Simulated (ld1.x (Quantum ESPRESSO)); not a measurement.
**Building the TM potential for Ac (Z = 89) (PBE, fully relativistic).**

Input for ld1.x (Quantum ESPRESSO) 7.5:

```
&input
   title='Ac', zed=89., rel=2, dft='PBE', iswitch=3,
   config='[Rn] 5f0 6d1 7s1 7p0', rel_dist='average',
   nld=7, rlderiv=4.25, eminld=-5.0, emaxld=5.0, deld=0.02
 /
 &inputp
   pseudotype=2, tm=.true., lloc=-1, rcloc=2.50,
   nlcc=.true., rcore=1.30,
   file_pseudopw='Ac.UPF', file_wfcaegen='ae.wfc', file_wfcncgen='nc.wfc', file_beta='beta', file_chi='chi'
 /
4
6S  1  0   2.00   0.00  2.15  2.15  0.0
6P  2  1   6.00   0.00  1.85  1.85  0.0
6D  3  2   1.00   0.00  3.90  3.90  0.0
5F  4  3   0.00   0.00  2.20  2.20  0.0
 &test
   configts(1)='5f0 6s2 6p6 6d1 7s1 7p0'
 /
```

Command:

```bash
ld1.x < Ac.in > Ac.out
```

Resulting log (shortened: banner, matrices, multipoles, cross overlaps and the repeated all-electron block are left out):

```
Program LD1 v.7.5
     --------------------------- All-electron run ----------------------------

     Ac
     dirac relativistic calculation

     atomic number is 89.00
     dft =PBE   lsd =0 sic =0 latt =0  beta=0.20 tr2=1.0E-14
     Exchange-correlation= PBE
                           (   1   4   3   4   0   0   0)
     mesh =1289 r(mesh) = 100.62127 a.u. xmin = -7.00 dx = 0.01250
     1 Ry =  13.60569312 eV, c = 137.03599908

     n l j   nl                  e(Ry)          e(Ha)          e(eV)
     Spin orbit split results
     1 0 0.5 1S 1( 2.00)     -7856.7785     -3928.3892   -106896.9171
     2 0 0.5 2S 1( 2.00)     -1449.1503      -724.5751    -19716.6939
     2 1 0.5 2P 1( 2.00)     -1395.5260      -697.7630    -18987.0985
     2 1 1.5 2P 1( 4.00)     -1156.5499      -578.2750    -15735.6631
     3 0 0.5 3S 1( 2.00)      -361.5946      -180.7973     -4919.7458
     3 1 0.5 3P 1( 2.00)      -337.3245      -168.6623     -4589.5342
     3 1 1.5 3P 1( 4.00)      -282.7536      -141.3768     -3847.0586
     4 0 0.5 4S 1( 2.00)       -90.1436       -45.0718     -1226.4668
     4 1 0.5 4P 1( 2.00)       -79.3382       -39.6691     -1079.4515
     4 1 1.5 4P 1( 4.00)       -65.3599       -32.6799      -889.2665
     3 2 1.5 3D 1( 4.00)      -243.9953      -121.9977     -3319.7258
     3 2 2.5 3D 1( 6.00)      -232.7440      -116.3720     -3166.6439
     5 0 0.5 5S 1( 2.00)       -19.6497        -9.8248      -267.3474
     5 1 0.5 5P 1( 2.00)       -15.5894        -7.7947      -212.1045
     5 1 1.5 5P 1( 4.00)       -12.4553        -6.2277      -169.4634
     4 2 1.5 4D 1( 4.00)       -48.0542       -24.0271      -653.8113
     4 2 2.5 4D 1( 6.00)       -45.4645       -22.7322      -618.5754
     6 0 0.5 6S 1( 2.00)        -3.3895        -1.6947       -46.1163
     5 2 1.5 5D 1( 4.00)        -6.5519        -3.2759       -89.1431
     5 2 2.5 5D 1( 6.00)        -6.0983        -3.0492       -82.9723
     4 3 2.5 4F 1( 6.00)       -22.7895       -11.3948      -310.0676
     4 3 3.5 4F 1( 8.00)       -22.1373       -11.0687      -301.1935
     6 1 0.5 6P 1( 2.00)        -2.2660        -1.1330       -30.8305
     6 1 1.5 6P 1( 4.00)        -1.7714        -0.8857       -24.1007
     5 3 2.5 5F 1( 0.00)        -0.4220        -0.2110        -5.7418
     5 3 3.5 5F 1( 0.00)        -0.3892        -0.1946        -5.2959
     6 2 1.5 6D 1( 0.40)        -0.5665        -0.2833        -7.7079
     6 2 2.5 6D 1( 0.60)        -0.5327        -0.2664        -7.2478
     7 0 0.5 7S 1( 1.00)        -0.6370        -0.3185        -8.6662
     7 1 0.5 7P 1( 0.00)        -0.4216        -0.2108        -5.7357
     7 1 1.5 7P 1( 0.00)        -0.3636        -0.1818        -4.9469
     Averaged results
     1 0     1S 1( 2.00)     -7856.7785     -3928.3892   -106896.9171
     2 0     2S 1( 2.00)     -1449.1503      -724.5751    -19716.6939
     2 1     2P 1( 6.00)     -1236.2086      -618.1043    -16819.4749
     3 0     3S 1( 2.00)      -361.5946      -180.7973     -4919.7458
     3 1     3P 1( 6.00)      -300.9439      -150.4720     -4094.5505
     4 0     4S 1( 2.00)       -90.1436       -45.0718     -1226.4668
     4 1     4P 1( 6.00)       -70.0193       -35.0097      -952.6615
     3 2     3D 1(10.00)      -237.2446      -118.6223     -3227.8766
     5 0     5S 1( 2.00)       -19.6497        -9.8248      -267.3474
     5 1     5P 1( 6.00)       -13.5000        -6.7500      -183.6771
     4 2     4D 1(10.00)       -46.5004       -23.2502      -632.6697
     6 0     6S 1( 2.00)        -3.3895        -1.6947       -46.1163
     5 2     5D 1(10.00)        -6.2798        -3.1399       -85.4406
     4 3     4F 1(14.00)       -22.4168       -11.2084      -304.9967
     6 1     6P 1( 6.00)        -1.9362        -0.9681       -26.3440
     5 3     5F 1( 0.00)        -0.4033        -0.2016        -5.4870
     6 2     6D 1( 1.00)        -0.5462        -0.2731        -7.4319
     7 0     7S 1( 1.00)        -0.6370        -0.3185        -8.6662
     7 1     7P 1( 0.00)        -0.3829        -0.1915        -5.2098

     final scf error:  8.1E-15 reached in  27 iterations

     Etot =  -51571.722469 Ry,  -25785.861234 Ha, -701669.029736 eV

     Ekin =   62206.411356 Ry,   31103.205678 Ha,  846361.343195 eV
     Encl = -132215.039553 Ry,  -66107.519777 Ha,-1798877.254403 eV
     Eh   =   19337.740385 Ry,    9668.870192 Ha,  263103.361368 eV
     Exc  =    -900.834657 Ry,    -450.417328 Ha,  -12256.479896 eV

     normalization and overlap integrals

     s(1S/1S) =  1.000000  <r> =   0.0143  <r2> =    0.0003  r(max) =   0.0086
     s(2S/2S) =  1.000000  <r> =   0.0594  <r2> =    0.0042  r(max) =   0.0510
     s(2P/2P) =  1.000000  <r> =   0.0483  <r2> =    0.0030  r(max) =   0.0373
     s(2P/2P) =  1.000000  <r> =   0.0581  <r2> =    0.0041  r(max) =   0.0456
     s(3S/3S) =  1.000000  <r> =   0.1545  <r2> =    0.0275  r(max) =   0.1439
     s(3P/3P) =  1.000000  <r> =   0.1455  <r2> =    0.0248  r(max) =   0.1335
     s(3P/3P) =  1.000000  <r> =   0.1632  <r2> =    0.0310  r(max) =   0.1513
     s(4S/4S) =  1.000000  <r> =   0.3374  <r2> =    0.1287  r(max) =   0.3203
     s(4P/4P) =  1.000000  <r> =   0.3365  <r2> =    0.1290  r(max) =   0.3163
     s(4P/4P) =  1.000000  <r> =   0.3724  <r2> =    0.1575  r(max) =   0.3495
     s(3D/3D) =  1.000000  <r> =   0.1410  <r2> =    0.0233  r(max) =   0.1164
     s(3D/3D) =  1.000000  <r> =   0.1463  <r2> =    0.0250  r(max) =   0.1208
     s(5S/5S) =  1.000000  <r> =   0.7148  <r2> =    0.5712  r(max) =   0.6780
     s(5P/5P) =  1.000000  <r> =   0.7480  <r2> =    0.6285  r(max) =   0.6951
     s(5P/5P) =  1.000000  <r> =   0.8280  <r2> =    0.7698  r(max) =   0.7683
     s(4D/4D) =  1.000000  <r> =   0.3710  <r2> =    0.1587  r(max) =   0.3409
     s(4D/4D) =  1.000000  <r> =   0.3819  <r2> =    0.1680  r(max) =   0.3495
     s(6S/6S) =  1.000000  <r> =   1.6025  <r2> =    2.8685  r(max) =   1.4716
     s(5D/5D) =  1.000000  <r> =   0.9449  <r2> =    1.0155  r(max) =   0.8491
     s(5D/5D) =  1.000000  <r> =   0.9744  <r2> =    1.0802  r(max) =   0.8705
     s(4F/4F) =  1.000000  <r> =   0.3761  <r2> =    0.1666  r(max) =   0.3009
     s(4F/4F) =  1.000000  <r> =   0.3817  <r2> =    0.1714  r(max) =   0.3046
     s(6P/6P) =  1.000000  <r> =   1.8062  <r2> =    3.6664  r(max) =   1.6062
     s(6P/6P) =  1.000000  <r> =   2.0393  <r2> =    4.6780  r(max) =   1.7974
     s(5F/5F) =  1.000000  <r> =   1.9047  <r2> =    4.7233  r(max) =   1.2509
     s(5F/5F) =  1.000000  <r> =   1.9850  <r2> =    5.1716  r(max) =   1.2826
     s(6D/6D) =  1.000000  <r> =   3.1238  <r2> =   11.3026  r(max) =   2.5190
     s(6D/6D) =  1.000000  <r> =   3.2578  <r2> =   12.2916  r(max) =   2.6153
     s(7S/7S) =  1.000000  <r> =   4.0175  <r2> =   18.0393  r(max) =   3.5746
     s(7P/7P) =  1.000000  <r> =   4.9025  <r2> =   26.9153  r(max) =   4.3118
     s(7P/7P) =  1.000000  <r> =   5.4496  <r2> =   33.1832  r(max) =   4.8859

     ------------------------ End of All-electron run ------------------------

     --------------------- Generating NC pseudopotential ---------------------

      Generating local potential from pseudized AE potential:
      Matching radius rcloc =   2.5000

      Local pseudo, rcloc= 2.488 Estimated cut-off energy=     3.92 Ry

      Computing core charge for nlcc:

       r > 1.32 : true rho core
       r < 1.32 : rho core = a sin(br)/r    a=  12.56  b=   2.05

      Integrated core pseudo-charge :  11.20

     Fully relativistic calculation: |psi|^2

     Wfc 6S LC norm =  0.99975786 SC norm =  0.00024214 missing  0.00000000

     Wfc 6P LC norm =  0.99981034 SC norm =  0.00018965 missing  0.00000001

     Wfc 6P LC norm =  0.99985067 SC norm =  0.00014928 missing  0.00000005

     Wfc 6D LC norm =  0.99993776 SC norm =  0.00006220 missing  0.00000004

     Wfc 6D LC norm =  0.99994295 SC norm =  0.00005560 missing  0.00000145

     Wfc 5F LC norm =  0.99981274 SC norm =  0.00018726 missing  0.00000000

     Wfc 5F LC norm =  0.99982420 SC norm =  0.00017534 missing  0.00000046

      Wfc   6S  rcut= 2.141  Using Troullier-Martins method

      Wfc   6P  rcut= 1.843  Using Troullier-Martins method

      Wfc   6P  rcut= 1.843  Using Troullier-Martins method

      Wfc   6D  rcut= 3.902  Using Troullier-Martins method

      Wfc   6D  rcut= 3.902  Using Troullier-Martins method

      Wfc   5F  rcut= 2.195  Using Troullier-Martins method

      Wfc   5F  rcut= 2.195  Using Troullier-Martins method

     ------------------- End of pseudopotential generation -------------------

     Computing logarithmic derivative in   4.23182
     Computing logarithmic derivative in   4.23182
     Computing the partial wave expansion
     R is outside the sphere for l=    0 j= 0.50
     R is outside the sphere for l=    1 j= 0.50
     R is outside the sphere for l=    1 j= 1.50
     R is outside the sphere for l=    2 j= 1.50
     R is outside the sphere for l=    2 j= 2.50
     R is outside the sphere for l=    3 j= 2.50
     R is outside the sphere for l=    3 j= 3.50

     ---------------------- Testing the pseudopotential ----------------------

     Ac
     dirac relativistic calculation

     atomic number is 89.00   valence charge is 11.00
     dft =PBE   lsd =0 sic =0 latt =0  beta=0.20 tr2=1.0E-14
     mesh =1289 r(mesh) = 100.62127 xmin = -7.00 dx = 0.01250

     n l  j  nl             e AE (Ry)       e PS (Ry)    De AE-PS (Ry)
     4 3 2.5 5F   1( 0.00)       -0.42201       -0.42200       -0.00001
     4 3 3.5 5F   1( 0.00)       -0.38925       -0.38925        0.00000
     1 0 0.5 6S   1( 2.00)       -3.38948       -3.38949        0.00000
     2 1 0.5 6P   1( 2.00)       -2.26600       -2.26600       -0.00000
     2 1 1.5 6P   1( 4.00)       -1.77137       -1.77138        0.00002
     3 2 1.5 6D   1( 0.40)       -0.56652       -0.56652       -0.00000
     3 2 2.5 6D   1( 0.60)       -0.53270       -0.53271        0.00000
     2 0 0.5 7S   1( 1.00)       -0.63696       -0.63115       -0.00581  !
     3 1 0.5 7P   1( 0.00)       -0.42156       -0.41987       -0.00169
     3 1 1.5 7P   1( 0.00)       -0.36359       -0.36476        0.00116

     eps = 1.0E-14  iter = 16

     Etot =  -51571.722469 Ry,  -25785.861234 Ha, -701669.029736 eV
     Etotps =   -75.385639 Ry,     -37.692819 Ha,   -1025.673869 eV

     Ekin =      13.011769 Ry,       6.505884 Ha,     177.034132 eV
     Encl =    -108.741790 Ry,     -54.370895 Ha,   -1479.507428 eV
     Ehrt =      41.346977 Ry,      20.673488 Ha,     562.554279 eV
     Ecxc =     -25.636919 Ry,     -12.818459 Ha,    -348.808047 eV
     (Ecc =     -16.005616 Ry,      -8.002808 Ha,    -217.767499 eV)
     Epseu=       4.634324 Ry,       2.317162 Ha,      63.053195 eV

     ---------------------- End of pseudopotential test ----------------------
```

A Bessel basis up to 400 Ry misses an occupied level by 0.10 Ry, so cutoffs and ghosts were not judged. ld1.x takes every shell without a wave as core, so the model core holds the 7s electrons as well and exchange and correlation see them twice. This cancels in the reference configuration, but the file is broken for other ones, and its errors say nothing about a proper core correction.

Generation and configuration tests took about 3.6 s on one core of a shared server CPU.
